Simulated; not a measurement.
## Reading a saddle point

A first-order saddle point of CH9BN2, singlet, PBE0-D4/def2-TZVP, with one imaginary mode of 1441i cm⁻¹:

B1  (-0.634, -0.671, 0.539)
N2  (0.691, -1.560, 0.376)
H3  (-1.433, -0.892, -0.341)
H4  (-1.073, -0.731, 1.664)
H5  (1.017, -0.332, 0.226)
N6  (0.164, 0.684, 0.281)
C7  (-0.123, 1.464, -0.910)
H8  (0.736, -2.182, -0.419)
H9  (1.023, -2.042, 1.200)
H10  (0.230, 1.279, 1.097)
H11  (-1.119, 1.920, -0.876)
H12  (-0.096, 0.808, -1.783)
H13  (0.617, 2.256, -1.055)
(Å)

Computed with an electronic-structure code (basis: def2-TZVPP and def2-QZVPP); correlated methods freeze the cores. Extrapolation: Hartree–Fock as exp(−7.88 √X), correlation as X^−2.97.

Problem. Which contacts change along the imaginary mode, and what lies on either side? (A judgement: the text doesn't fix the answer.)

Solution. Computed: The step is BNH₄ ([BH2][NH2]) + CH₅N ([CH3][NH2]) → CH₆BN ([BH2][NH][CH3]) + NH₃ (still joined by a long B–N bond), with the molecules in contact on both sides. Shortening one way: B1–N6, N2–H5; lengthening the same way: B1–N2, H5–N6.
```csv
pair,one side (Å),saddle (Å),other side (Å)
B1–N6,1.67,1.59,1.49
N2–H5,2.67,1.28,1.02
B1–N2,1.49,1.60,1.69
H5–N6,1.02,1.33,2.70
```

Problem. Which side is lower, and how far does the saddle lie above each? (An estimate is asked for; the value comes from the calculation.)

Solution. The calculation gives: The side with B1–N2, H5–N6 short is lower by 4.58 kcal/mol; the saddle lies 21.83 kcal/mol above it and 17.25 kcal/mol above the other (CCSD(T) at an estimated basis limit (MP2 extrapolated from triple and quadruple zeta, plus CCSD(T) − MP2 in triple zeta); electronic energies).

No T1 diagnostic of these runs exceeds 0.010.

Labels in which every atom is bracketed show which atoms are joined, not bond orders.

For scale, one of the runs: CCSD(T)/def2-TZVPP, 250 basis functions, launched by `dft run in.yaml --threads 4 --pin off --events-out ev --progress --plain --max-ram 9574MiB`. The run took 120 s on 4 CPU threads of an Arm Neoverse V1 (shared host), with 5.6 GiB of host memory at its peak.
